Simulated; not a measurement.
Reactions of `P[SiH2]CCl`.

Calculated with an electronic-structure code (gas phase, PBE0-D4/def2-TZVP geometries, no zero-point term in ΔE). CBS: MP2 limit from def2 TZ/QZ plus the TZ coupled-cluster correction, frozen cores. This one scheme is used for every species. Functionals use def2-TZVPP. Triplets are unrestricted, without spin–orbit coupling. Elements past krypton have def2 core potentials. For Ga, Ge, Sb, Se outer-core shells are correlated without core-valence functions, which leaves a few kJ/mol of doubt a bond. Scalar relativity is left out up to krypton. One conformer a species, not always the lowest.

| reaction | HF/CBS(def2) (kJ/mol) | B2PLYP (kJ/mol) | PBE0-D4 (kJ/mol) | CCSD(T)/CBS(def2) (kJ/mol) |
| --- | --- | --- | --- | --- |
| `P[SiH2]CCl` → `[CH2]` (triplet) + `P[SiH2]Cl` | 151 | 298 | 308 | 309 |
| `P[SiH2]CCl` + NH₃ → `N[SiH2]P` + `CCl` | -68 | -53 | -45 | -46 |
| `P[SiH2]CCl` + `C[S][SbH2]` → `ClC[SiH2][SbH2]` + `CSP` | 22 | 20 | 18 | 20 |
| `P[SiH2]CCl` + `N=CF` → `N=C(F)CCl` + `[SiH3]P` | 8 | 12 | 12 | 15 |
| `P[SiH2]CCl` + `[F][GeH2][GaH2]` → `P[SiH2][GaH2]` + `[F][GeH2][CH2]Cl` | 26 | 26 | 24 | 23 |
| `P[SiH2]CCl` + `CCO` → `CCO[SiH2]P` + `CCl` | -119 | -103 | -90 | -97 |
| `P[SiH2]CCl` + CH₃OH → `CO[SiH2]P` + `CCl` | -117 | -102 | -90 | -96 |
| `P[SiH2]CCl` + GeH₄ → `ClC[SiH2][GeH3]` + PH₃ | 7 | 5 | 6 | 5 |
| `P[SiH2]CCl` + H₂O → `O[SiH2]CCl` + PH₃ | -101 | -81 | -61 | -70 |
| `P[SiH2]CCl` + `C[Se][SiH2]O` → `O[SiH2][SiH2]CCl` + `C[Se]P` | 74 | 74 | 73 | 78 |

Largest T1 diagnostic: 0.014, for `P[SiH2][GaH2]`.

Wall times of runs on species here (3 to 14 atoms): PBE0-D4/def2-TZVPP single point (27 runs), 0.2 to 6 s each; PBE0-D4/def2-TZVP vibrational analysis (21 runs), 0.8 s to 3.4 min each. They ran on 2 to 4 threads of various AMD EPYC, Arm Neoverse and Intel Xeon processors (where recorded). Some hosts were shared with other jobs. The program was a development build.
